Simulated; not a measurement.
# Molecular dynamics of BFH6N2

The input (input.yaml):

```yaml
crystal:
  periodic: [false, false, false]
  atoms:
    - { symbol: B, position_ang: [-0.031338, 0.237886, -0.118147] }
    - { symbol: H, position_ang: [0.116054, -0.182281, 1.192993] }
    - { symbol: "N", position_ang: [1.2309, -0.016227, -0.748416] }
    - { symbol: H, position_ang: [1.325982, 0.25852, -1.725372] }
    - { symbol: H, position_ang: [2.095201, 0.128635, -0.231894] }
    - { symbol: "N", position_ang: [-1.27386, -0.01613, -0.794609] }
    - { symbol: H, position_ang: [-2.147547, 0.23325, -0.337527] }
    - { symbol: H, position_ang: [-1.35243, -0.886152, -1.31734] }
    - { symbol: F, position_ang: [-0.25766, 1.806243, 0.650404] }
    - { symbol: H, position_ang: [-0.022202, 0.820154, 1.270305] }
basis:
  gaussian: { orbitals: "6-31G*" }
hamiltonian:
  xc: pbe
md:
  timestep: 0.5
  n_steps: 200
  ensemble: nve
  temperature: 300.0
  initial_velocities: maxwell_boltzmann
  seed: 6930
```

Command:

```bash
$ dft run input.yaml --threads 1 --pin off --max-ram 2048MiB --backend cpu --events-out ev --progress --plain --runs-dir out
```

It starts at the highest image of a converged band. Of that band: The profile has 2 maxima (images 3, 5) with wells between them (image 4): this band takes more than one step, which may be the mechanism or a detour left from its start path. A structure lower than the first end lies on the path between it and the top, so the climb from that side starts below the end, which may itself be a saddle point or a shallow side well. Neighbouring images differ by up to 2.5 eV, so the band resolves the path poorly. A vibrational analysis at the climbing image gives one clearly imaginary mode, 942i cm⁻¹: a first-order saddle point.

Output, in part (one step line in 3, the closing report, with atoms numbered from 0):

```
md step     0: t =     0.00 fs  T =   300.0 K  F+E_penalty+E_count = -6463.70506787 eV  E_kin = 0.310224 eV  conserved = -6463.39484388 eV  (27 SCF iters)
md step     3: t =     1.50 fs  T =   230.6 K  F+E_penalty+E_count = -6463.63190145 eV  E_kin = 0.238505 eV  conserved = -6463.39339623 eV  (31 SCF iters)
md step     6: t =     3.00 fs  T =   161.9 K  F+E_penalty+E_count = -6463.56022056 eV  E_kin = 0.167423 eV  conserved = -6463.39279713 eV  (30 SCF iters)
md step     9: t =     4.50 fs  T =   167.9 K  F+E_penalty+E_count = -6463.56752264 eV  E_kin = 0.173618 eV  conserved = -6463.39390510 eV  (30 SCF iters)
md step    12: t =     6.00 fs  T =   140.2 K  F+E_penalty+E_count = -6463.53847066 eV  E_kin = 0.144998 eV  conserved = -6463.39347313 eV  (31 SCF iters)
md step    15: t =     7.50 fs  T =   130.2 K  F+E_penalty+E_count = -6463.52746809 eV  E_kin = 0.134655 eV  conserved = -6463.39281266 eV  (30 SCF iters)
md step    18: t =     9.00 fs  T =   180.8 K  F+E_penalty+E_count = -6463.58150005 eV  E_kin = 0.186961 eV  conserved = -6463.39453915 eV  (31 SCF iters)
md step    21: t =    10.50 fs  T =   135.7 K  F+E_penalty+E_count = -6463.53366795 eV  E_kin = 0.140355 eV  conserved = -6463.39331341 eV  (31 SCF iters)
md step    24: t =    12.00 fs  T =   101.9 K  F+E_penalty+E_count = -6463.49817220 eV  E_kin = 0.105424 eV  conserved = -6463.39274855 eV  (31 SCF iters)
md step    27: t =    13.50 fs  T =   145.1 K  F+E_penalty+E_count = -6463.54402624 eV  E_kin = 0.150086 eV  conserved = -6463.39394011 eV  (31 SCF iters)
md step    30: t =    15.00 fs  T =   144.6 K  F+E_penalty+E_count = -6463.54320631 eV  E_kin = 0.149515 eV  conserved = -6463.39369111 eV  (31 SCF iters)
md step    33: t =    16.50 fs  T =   136.5 K  F+E_penalty+E_count = -6463.53382765 eV  E_kin = 0.141106 eV  conserved = -6463.39272131 eV  (31 SCF iters)
md step    36: t =    18.00 fs  T =   195.9 K  F+E_penalty+E_count = -6463.59709951 eV  E_kin = 0.202598 eV  conserved = -6463.39450112 eV  (27 SCF iters)
md step    39: t =    19.50 fs  T =   164.2 K  F+E_penalty+E_count = -6463.56335364 eV  E_kin = 0.169753 eV  conserved = -6463.39360043 eV  (31 SCF iters)
md step    42: t =    21.00 fs  T =   118.9 K  F+E_penalty+E_count = -6463.51565429 eV  E_kin = 0.122973 eV  conserved = -6463.39268159 eV  (32 SCF iters)
md step    45: t =    22.50 fs  T =   158.5 K  F+E_penalty+E_count = -6463.55780879 eV  E_kin = 0.163902 eV  conserved = -6463.39390720 eV  (32 SCF iters)
md step    48: t =    24.00 fs  T =   156.6 K  F+E_penalty+E_count = -6463.55602374 eV  E_kin = 0.161948 eV  conserved = -6463.39407585 eV  (31 SCF iters)
md step    51: t =    25.50 fs  T =   108.0 K  F+E_penalty+E_count = -6463.50419746 eV  E_kin = 0.111669 eV  conserved = -6463.39252797 eV  (31 SCF iters)
md step    54: t =    27.00 fs  T =   154.6 K  F+E_penalty+E_count = -6463.55367644 eV  E_kin = 0.159817 eV  conserved = -6463.39385902 eV  (27 SCF iters)
md step    57: t =    28.50 fs  T =   186.6 K  F+E_penalty+E_count = -6463.58651089 eV  E_kin = 0.192925 eV  conserved = -6463.39358564 eV  (31 SCF iters)
md step    60: t =    30.00 fs  T =   216.8 K  F+E_penalty+E_count = -6463.61696962 eV  E_kin = 0.224224 eV  conserved = -6463.39274611 eV  (31 SCF iters)
md step    63: t =    31.50 fs  T =   324.9 K  F+E_penalty+E_count = -6463.72988109 eV  E_kin = 0.336014 eV  conserved = -6463.39386738 eV  (30 SCF iters)
md step    66: t =    33.00 fs  T =   394.1 K  F+E_penalty+E_count = -6463.80172222 eV  E_kin = 0.407568 eV  conserved = -6463.39415449 eV  (30 SCF iters)
md step    69: t =    34.50 fs  T =   398.3 K  F+E_penalty+E_count = -6463.80477433 eV  E_kin = 0.411908 eV  conserved = -6463.39286632 eV  (30 SCF iters)
md step    72: t =    36.00 fs  T =   463.3 K  F+E_penalty+E_count = -6463.87278376 eV  E_kin = 0.479040 eV  conserved = -6463.39374363 eV  (27 SCF iters)
md step    75: t =    37.50 fs  T =   514.5 K  F+E_penalty+E_count = -6463.92615120 eV  E_kin = 0.532084 eV  conserved = -6463.39406701 eV  (29 SCF iters)
md step    78: t =    39.00 fs  T =   526.5 K  F+E_penalty+E_count = -6463.93729826 eV  E_kin = 0.544464 eV  conserved = -6463.39283438 eV  (30 SCF iters)
md step    81: t =    40.50 fs  T =   609.0 K  F+E_penalty+E_count = -6464.02376379 eV  E_kin = 0.629721 eV  conserved = -6463.39404291 eV  (31 SCF iters)
md step    84: t =    42.00 fs  T =   644.6 K  F+E_penalty+E_count = -6464.06091664 eV  E_kin = 0.666534 eV  conserved = -6463.39438239 eV  (30 SCF iters)
md step    87: t =    43.50 fs  T =   593.1 K  F+E_penalty+E_count = -6464.00617934 eV  E_kin = 0.613279 eV  conserved = -6463.39290074 eV  (30 SCF iters)
md step    90: t =    45.00 fs  T =   611.4 K  F+E_penalty+E_count = -6464.02537215 eV  E_kin = 0.632218 eV  conserved = -6463.39315411 eV  (29 SCF iters)
md step    93: t =    46.50 fs  T =   668.5 K  F+E_penalty+E_count = -6464.08588018 eV  E_kin = 0.691320 eV  conserved = -6463.39456032 eV  (30 SCF iters)
md step    96: t =    48.00 fs  T =   644.3 K  F+E_penalty+E_count = -6464.05908579 eV  E_kin = 0.666216 eV  conserved = -6463.39287019 eV  (29 SCF iters)
md step    99: t =    49.50 fs  T =   687.3 K  F+E_penalty+E_count = -6464.10433902 eV  E_kin = 0.710750 eV  conserved = -6463.39358911 eV  (31 SCF iters)
md step   102: t =    51.00 fs  T =   745.9 K  F+E_penalty+E_count = -6464.16555650 eV  E_kin = 0.771282 eV  conserved = -6463.39427494 eV  (30 SCF iters)
md step   105: t =    52.50 fs  T =   740.5 K  F+E_penalty+E_count = -6464.15916610 eV  E_kin = 0.765762 eV  conserved = -6463.39340454 eV  (30 SCF iters)
md step   108: t =    54.00 fs  T =   767.9 K  F+E_penalty+E_count = -6464.18729902 eV  E_kin = 0.794056 eV  conserved = -6463.39324252 eV  (29 SCF iters)
md step   111: t =    55.50 fs  T =   831.0 K  F+E_penalty+E_count = -6464.25389418 eV  E_kin = 0.859319 eV  conserved = -6463.39457497 eV  (29 SCF iters)
md step   114: t =    57.00 fs  T =   811.4 K  F+E_penalty+E_count = -6464.23220515 eV  E_kin = 0.839068 eV  conserved = -6463.39313756 eV  (30 SCF iters)
md step   117: t =    58.50 fs  T =   833.4 K  F+E_penalty+E_count = -6464.25478414 eV  E_kin = 0.861765 eV  conserved = -6463.39301928 eV  (29 SCF iters)
md step   120: t =    60.00 fs  T =   918.1 K  F+E_penalty+E_count = -6464.34357627 eV  E_kin = 0.949414 eV  conserved = -6463.39416195 eV  (29 SCF iters)
md step   123: t =    61.50 fs  T =   947.7 K  F+E_penalty+E_count = -6464.37410009 eV  E_kin = 0.980004 eV  conserved = -6463.39409606 eV  (29 SCF iters)
md step   126: t =    63.00 fs  T =   940.1 K  F+E_penalty+E_count = -6464.36540130 eV  E_kin = 0.972126 eV  conserved = -6463.39327555 eV  (29 SCF iters)
md step   129: t =    64.50 fs  T =   984.7 K  F+E_penalty+E_count = -6464.41200476 eV  E_kin = 1.018230 eV  conserved = -6463.39377505 eV  (29 SCF iters)
md step   132: t =    66.00 fs  T =  1034.8 K  F+E_penalty+E_count = -6464.46406144 eV  E_kin = 1.070051 eV  conserved = -6463.39401059 eV  (29 SCF iters)
md step   135: t =    67.50 fs  T =  1046.4 K  F+E_penalty+E_count = -6464.47556857 eV  E_kin = 1.082100 eV  conserved = -6463.39346817 eV  (30 SCF iters)
md step   138: t =    69.00 fs  T =  1058.1 K  F+E_penalty+E_count = -6464.48802677 eV  E_kin = 1.094175 eV  conserved = -6463.39385150 eV  (30 SCF iters)
md step   141: t =    70.50 fs  T =  1043.3 K  F+E_penalty+E_count = -6464.47301007 eV  E_kin = 1.078869 eV  conserved = -6463.39414072 eV  (29 SCF iters)
md step   144: t =    72.00 fs  T =   992.3 K  F+E_penalty+E_count = -6464.41950346 eV  E_kin = 1.026140 eV  conserved = -6463.39336353 eV  (29 SCF iters)
md step   147: t =    73.50 fs  T =   990.4 K  F+E_penalty+E_count = -6464.41779984 eV  E_kin = 1.024140 eV  conserved = -6463.39365968 eV  (26 SCF iters)
md step   150: t =    75.00 fs  T =   996.3 K  F+E_penalty+E_count = -6464.42502828 eV  E_kin = 1.030277 eV  conserved = -6463.39475165 eV  (30 SCF iters)
md step   153: t =    76.50 fs  T =   895.6 K  F+E_penalty+E_count = -6464.31941277 eV  E_kin = 0.926111 eV  conserved = -6463.39330159 eV  (30 SCF iters)
md step   156: t =    78.00 fs  T =   827.2 K  F+E_penalty+E_count = -6464.24813435 eV  E_kin = 0.855392 eV  conserved = -6463.39274220 eV  (29 SCF iters)
md step   159: t =    79.50 fs  T =   856.3 K  F+E_penalty+E_count = -6464.27964411 eV  E_kin = 0.885433 eV  conserved = -6463.39421108 eV  (30 SCF iters)
md step   162: t =    81.00 fs  T =   842.4 K  F+E_penalty+E_count = -6464.26484946 eV  E_kin = 0.871118 eV  conserved = -6463.39373117 eV  (30 SCF iters)
md step   165: t =    82.50 fs  T =   832.9 K  F+E_penalty+E_count = -6464.25427577 eV  E_kin = 0.861295 eV  conserved = -6463.39298065 eV  (27 SCF iters)
md step   168: t =    84.00 fs  T =   889.7 K  F+E_penalty+E_count = -6464.31450852 eV  E_kin = 0.920011 eV  conserved = -6463.39449722 eV  (30 SCF iters)
md step   171: t =    85.50 fs  T =   872.2 K  F+E_penalty+E_count = -6464.29562596 eV  E_kin = 0.901945 eV  conserved = -6463.39368094 eV  (31 SCF iters)
md step   174: t =    87.00 fs  T =   863.9 K  F+E_penalty+E_count = -6464.28605696 eV  E_kin = 0.893337 eV  conserved = -6463.39271959 eV  (31 SCF iters)
md step   177: t =    88.50 fs  T =   953.3 K  F+E_penalty+E_count = -6464.38045381 eV  E_kin = 0.985809 eV  conserved = -6463.39464472 eV  (30 SCF iters)
md step   180: t =    90.00 fs  T =   949.1 K  F+E_penalty+E_count = -6464.37565434 eV  E_kin = 0.981480 eV  conserved = -6463.39417410 eV  (30 SCF iters)
md step   183: t =    91.50 fs  T =   901.5 K  F+E_penalty+E_count = -6464.32464478 eV  E_kin = 0.932207 eV  conserved = -6463.39243736 eV  (27 SCF iters)
md step   186: t =    93.00 fs  T =   966.7 K  F+E_penalty+E_count = -6464.39428777 eV  E_kin = 0.999665 eV  conserved = -6463.39462317 eV  (30 SCF iters)
md step   189: t =    94.50 fs  T =   941.0 K  F+E_penalty+E_count = -6464.36753494 eV  E_kin = 0.973055 eV  conserved = -6463.39448029 eV  (30 SCF iters)
md step   192: t =    96.00 fs  T =   838.9 K  F+E_penalty+E_count = -6464.25986261 eV  E_kin = 0.867487 eV  conserved = -6463.39237610 eV  (30 SCF iters)
md step   195: t =    97.50 fs  T =   871.2 K  F+E_penalty+E_count = -6464.29469070 eV  E_kin = 0.900890 eV  conserved = -6463.39380096 eV  (30 SCF iters)
md step   198: t =    99.00 fs  T =   906.1 K  F+E_penalty+E_count = -6464.33123670 eV  E_kin = 0.936931 eV  conserved = -6463.39430545 eV  (30 SCF iters)
md step   200: t =   100.00 fs  T =   889.1 K  F+E_penalty+E_count = -6464.31242063 eV  E_kin = 0.919380 eV  conserved = -6463.39304017 eV  (27 SCF iters)
Total energy: -6464.31244380 eV, -237.5591006412 hartree
Atom 0 at     0.102731    -0.842313    -0.461060 Å, force     0.084319    -0.469796     0.977601 eV/Å
Atom 1 at     0.027252    -1.768527     0.351166 Å, force     0.311449     0.273348    -0.470508 eV/Å
Atom 2 at     1.292750    -0.270260    -0.904372 Å, force     1.488226     0.748192    -1.013838 eV/Å
Atom 3 at     1.271398     0.344041    -1.726137 Å, force    -0.203647     0.060253     0.274671 eV/Å
Atom 4 at     2.268029    -0.504680    -0.727689 Å, force    -0.292090    -0.485536     0.329092 eV/Å
Atom 5 at    -1.131828    -0.271152    -0.858180 Å, force    -0.448932     1.932816    -0.475566 eV/Å
Atom 6 at    -1.834986    -0.597079    -0.244330 Å, force    -1.479153    -0.452692     0.604878 eV/Å
Atom 7 at    -1.295732     0.762630    -1.022060 Å, force     0.502957    -1.416807    -0.148454 eV/Å
Atom 8 at    -0.485961     2.806993     1.082262 Å, force    -0.185699     1.070671     0.239392 eV/Å
Atom 9 at    -0.388873     1.932004     0.808695 Å, force     0.222570    -1.260450    -0.317268 eV/Å
Dipole moment:     0.148602    -0.107782    -0.212968 e Å
```

The run went to its last step. The conserved energy stayed within 0.25 meV per atom of its start (net change 0.18 meV per atom), so the integration is sound. The kinetic energy rose, since the run started high on the potential surface and went downhill. It ends in pieces (BH5N2 + FH), so much of that is their flight and rotation, not heat. A run of 0.1 ps of so small a system gives no equilibrium averages. The orbitals stay closed-shell, which can raise the energy where a bond breaks towards radicals; this wasn't checked here.

Between its relaxed ends the band would form B1–F9, H2–H10 and break B1–H2, F9–H10. These pairs go: B1–F9 1.76 → 4.01 Å, H2–H10 1.01 → 3.75 Å, B1–H2 1.38 → 1.23 Å, F9–H10 1.19 → 0.92 Å. In the last frame they stand as before the step (other bonds may differ from the relaxed reactants and products). It ends as BH5N2 + FH. Pairs count as bonded within 1.25 times the sum of covalent radii (0.12 Å more for H–H).

Last frame:

```xyz
10
Properties=species:S:1:pos:R:3
B 0.103 -0.842 -0.461
H 0.027 -1.768 0.351
N 1.293 -0.270 -0.904
H 1.271 0.344 -1.726
H 2.268 -0.505 -0.728
N -1.132 -0.271 -0.858
H -1.835 -0.597 -0.244
H -1.296 0.763 -1.022
F -0.486 2.807 1.082
H -0.389 1.932 0.809
```

The run took 7.2 min on 1 thread of Arm Neoverse V1, on a shared host, peak memory 0.1 GiB.
